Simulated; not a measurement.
Nd3+, configuration [Xe] 4f3.

Calculated with a radial shooting solver on a logarithmic mesh with Libxc functionals: scalar-relativistic Kohn-Sham, BLYP, spin-polarised, spherical densities, finite nucleus; open shells are filled with parallel spins first (spin-orbit coupling, left out, can overturn this in heavy ions); Fermi nuclear charge, rms radius 4.9123 fm.

Energy parts (Ry):
total: -19245.7186
kinetic: 20482.5333
electron-nucleus: -46614.1435
Hartree: 7329.9104
exchange-correlation: -444.0188

Orbitals (lengths in bohr, moments of r in powers of bohr; r(max) is where P^2 peaks; r(90%) holds 90 % of the orbital's charge):
orbital  occ.  eigenvalue (Ry)   <1/r>  r(90%)   r(max)      <r^2>
1s down     1        -3192.281   66.04  0.0426  0.01510  0.0007599
1s up       1        -3192.281   66.04  0.0426  0.01510  0.0007599
2s up       1        -518.2216   15.26   0.156  0.08550    0.01203
2s down     1        -518.2208   15.26   0.156  0.08550    0.01203
2p up       3        -463.5498   14.39   0.145  0.06892   0.009623
2p down     3        -463.5493   14.39   0.145  0.06892   0.009623
3s up       1        -114.2424   5.560   0.391   0.2438    0.08109
3s down     1        -114.1765   5.562   0.391   0.2438    0.08103
3p up       3        -96.99915   5.254   0.396   0.2388    0.08113
3p down     3        -96.93363   5.256   0.396   0.2387    0.08106
3d up       5        -73.04976   4.986   0.378   0.1961    0.06886
3d down     5        -72.99886   4.988   0.377   0.1960    0.06877
4s up       1        -24.57845   2.331   0.871   0.5648     0.4149
4s down     1        -24.39872   2.332   0.871   0.5646     0.4148
4p up       3        -18.91942   2.149   0.933   0.5893     0.4681
4p down     3        -18.73971   2.149   0.933   0.5891     0.4681
4d up       5        -10.86963   1.883    1.06   0.6172     0.5733
4d down     5        -10.69143   1.882    1.06   0.6169     0.5742
5s up       1         -4.98538  0.9270    2.05    1.299      2.295
5s down     1         -4.88594  0.9182    2.07    1.306      2.331
5p up       3         -3.54889  0.7973    2.38    1.458      3.035
5p down     3         -3.47301  0.7875    2.41    1.469      3.099
4f up       3         -2.31421   1.346    1.64   0.6496      1.195
4f down     0         -2.15759   1.328    1.69   0.6509      1.262
5d up       0         -1.78602  0.5619    3.40    1.923      5.940
5d down     0         -1.74976  0.5513    3.46    1.951      6.131
6s up       0         -1.59899  0.3913    4.60    3.066      11.89
6s down     0         -1.58261  0.3883    4.64    3.094      12.08

The highest occupied level is 4f up at -31.486 eV. Spin moment in Bohr magnetons: 3. The electron density at the nucleus is 4.726e+05 e/bohr^3 (large components only). For comparison, the ionisation energy in NIST's Atomic Spectra Database is 40.60 eV (semi-empirical). In exact Kohn-Sham theory the highest level is minus the ionisation energy, but local and semilocal functionals leave it too shallow, through self-interaction and a potential that decays too fast; potentials with the right tail come closer.

Cost: the calculation behind this needed 0.34 s on one thread (processor not recorded).
